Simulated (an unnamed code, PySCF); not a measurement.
H$_{5}$B$_{3}$N$_{3}$, charge -1, singlet, at a GFN2-xTB geometry (a state made from the parent by changing its charge) (in this run its highest filled SCF level lies above zero, so its values depend strongly on the basis, on diffuse functions most of all), with bond 10-5 at 2.4 times its length. Base run: CASSCF(4,4)/STO-3G (PySCF).

The PySCF input:
```python
from pyscf import gto, scf, mcscf
import numpy

mol = gto.Mole()
mol.atom = '''
    B    -0.899862    1.082979    0.289322
    N    -1.494633   -0.139728    0.043454
    B    -0.698874   -1.232439   -0.242841
    N     0.764444   -1.109216   -0.288446
    B     1.386589    0.129627   -0.040313
    N     0.561117    1.233138    0.249908
    H    -1.517284    2.092498    0.547915
    H    -1.132505   -2.340217   -0.470877
    H     1.329753   -1.922776   -0.500240
    H     4.267702    0.398971   -0.124076
    H     0.977221    2.138447    0.433169
'''
mol.basis = 'sto-3g'
mol.charge = -1
mol.spin = 0
mol.verbose = 4
mol.build()

mf = scf.RHF(mol)
mf.kernel()
mc = mcscf.CASSCF(mf, 4, 4)
mc.fix_spin_(ss=0.0)
mc.kernel()
occ = numpy.linalg.eigvalsh(mc.fcisolver.make_rdm1(mc.ci, mc.ncas, mc.nelecas))[::-1]
ss = mc.fcisolver.spin_square(mc.ci, mc.ncas, mc.nelecas)[0]
print('natural occupations', occ.round(4), ' <S^2>', round(ss, 4))
```

Programs used: unnamed code, PySCF; a row that names a program was run with it.

The base run was repeated with changes; each row names its change, and settings that it needs were set with it.

| change | ΔE vs base (mEh) | natural occupations | <S^2> of the state |
|---|---|---|---|
| base | 0.000 | 1.96 1.35 0.65 0.04 | 0.00 |
| start = MP2 natural orbitals | 0.000 | 1.96 1.35 0.65 0.04 | 0.00 |
| active space = 2 electrons, 3 orbitals | 17.531 | 1.35 0.65 0.00 | 0.00 |
| state_average = 2 states | 42.178 | - | - |
| orbitals = fixed (CASCI); correction = SC-NEVPT2 | -254.4 | 2.00 1.38 0.62 0.00 | 0.00 |
| code = unnamed; correction = SC-NEVPT2, all electrons | … | - | - |
| solver = newton | 0.000 | 1.96 1.35 0.65 0.04 | 0.00 |
| active space = 8 electrons, 6 orbitals | -1.268 | 2.00 2.00 1.96 1.35 0.65 0.04 | 0.00 |
| conv_tol = 1e-5 | 0.000 | 1.96 1.35 0.65 0.04 | 0.00 |
| active space = 6 electrons, 8 orbitals | -31.720 | 1.98 1.95 1.35 0.65 0.04 0.02 0.01 0.00 | 0.00 |
| active space = 6 electrons, 5 orbitals | -1.093 | 2.00 1.96 1.35 0.65 0.04 | 0.00 |

Question: Some entries are withheld; supply them.

Answer: 
- code = unnamed; correction = SC-NEVPT2, all electrons, ΔE vs base (mEh): -253.7

Active orbitals are taken around the Fermi level unless the row says otherwise; CASSCF can end in different local minima, and two programs can end on different orbitals. State-averaged rows give the lowest state.
